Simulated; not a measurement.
`CCBC(=O)O` + CH₃SH → `CCBSC` + `O=CO`  (ligand exchange at a B–C bond)

Calculated with an electronic-structure code (gas phase, PBE0-D4/def2-TZVP geometries, no zero-point term in ΔE). CCSD(T)/CBS is the MP2 limit (def2-TZVPP, def2-QZVPP) plus CCSD(T) − MP2 in def2-TZVPP, frozen cores. This one scheme is used for every species. DFT in def2-TZVPP. B3LYP here is the variant with VWN-RPA as its local correlation; programs differ in this. Each species was taken in one conformer, which may not be the lowest.

Task: Is it downhill or uphill in electronic energy at CCSD(T)/CBS, and by how much? (Estimate.)

Result: Computed: Downhill: ΔE = -91.3 kJ/mol.

Task: What do these levels give: r2SCAN-D4, B3LYP-D4, PBE, r2SCAN, PBE0, B3LYP, MP2/def2-TZVPP, SCS-MP2/def2-TZVPP, CCSD/def2-TZVPP, HF/def2-QZVPP, SCS-MP2/def2-QZVPP, MP2/CBS(def2)? (Best estimate.)

Result: The calculation gave: r2SCAN-D4 -92.1, B3LYP-D4 -88.0, PBE -90.8, r2SCAN -91.7, PBE0 -91.8, B3LYP -85.2, MP2/def2-TZVPP -98.8, SCS-MP2/def2-TZVPP -93.9, CCSD/def2-TZVPP -89.7, HF/def2-QZVPP -79.0, SCS-MP2/def2-QZVPP -92.9, MP2/CBS(def2) -97.4 kJ/mol.

Largest T1 diagnostic among the species: 0.016.

In def2-TZVPP, CCSD(T) changes the Hartree–Fock value by −12.9 kJ/mol (the triples alone add −3.0 kJ/mol) and MP2 changes it by −19.0 kJ/mol.

Wall-clock times of runs on species here (5 to 14 atoms): PBE0-D4/def2-TZVPP single point (4 runs), 0.35 to 4.1 s each; CCSD(T)/def2-QZVPP single point (2 runs), 14 s to 8 min each. They ran on 2 to 4 threads of various AMD EPYC, Arm Neoverse and Intel Xeon processors. The hosts were shared, and the program was a development build.
